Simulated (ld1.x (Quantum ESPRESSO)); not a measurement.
## An odd input for ld1.x (Quantum ESPRESSO) 7.5 (U)

Command:

```bash
ld1.x < U.in > U.out
```

Input:

```
&input
   title='U', zed=92., rel=1, dft='PBESOL', iswitch=3,
   config='[Rn] 5f3 6d1 7s2 7p0',
   nld=4, rlderiv=4.40, eminld=-2.0, emaxld=5.0, deld=0.02
 /
 &inputp
   pseudotype=2, tm=.true., lloc=-1, rcloc=3.00,
   nlcc=.true., new_core_ps=.true., rcore=1.50,
   file_pseudopw='U.UPF', file_wfcaegen='ae.wfc', file_wfcncgen='nc.wfc', file_beta='beta', file_chi='chi'
 /
4
7S  1  0   2.00   0.00  3.65  3.65  0.0
7P  2  1   0.00   0.00  4.05  4.05  0.0
6D  3  2   2.00   0.00  2.55  2.55  0.0
5F  4  3   3.00   0.00  1.85  1.85  0.0
 &test
   configts(1)='5f3 6d1 7s2 7p0'
 /
```

Output:

```
Program LD1 v.7.5

 %%%%%%%%%%%%%%%%%%%%%%%%%%%%%%%%%%%%%%%%%%%%%%%%%%%%%%%%%%%%%%%%%%%%%%%%%%%%%%
     Error in routine ld1_setup (3):
     mismatched all-electron/pseudo occupations
 %%%%%%%%%%%%%%%%%%%%%%%%%%%%%%%%%%%%%%%%%%%%%%%%%%%%%%%%%%%%%%%%%%%%%%%%%%%%%%

     stopping ...
```

Problem. This input was made by a single change from one that runs to its end. What was changed?

Solution. The change: occupation of 6D in the list raised by one against config. The program refuses the input: "ld1_setup: mismatched all-electron/pseudo occupations".
